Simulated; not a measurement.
**Question.** Name a neutral molecule of C, Cl, F, Ge, N and H with ideal-gas entropy at 298 K and 1 bar (rigid rotor, harmonic PBE0-D4/def2-TZVP) between 344 and 360 J/(mol·K) and HOMO–LUMO gap (PBE/def2-TZVPP) between 3.70 and 4.00 eV (PBE0-D4/def2-TZVP geometry).

**Answer.** `C=[N][GeH]([F])[Cl]` (348 J/(mol·K), 3.87 eV). Other molecules can fit too; these were computed, each in one conformer that needn't be the lowest.

Wall-clock time of a run on this molecule: PBE0-D4/def2-TZVP vibrational analysis, 76 s. It ran on 4 threads of Intel Xeon 6975P-C. Shared host; development build.
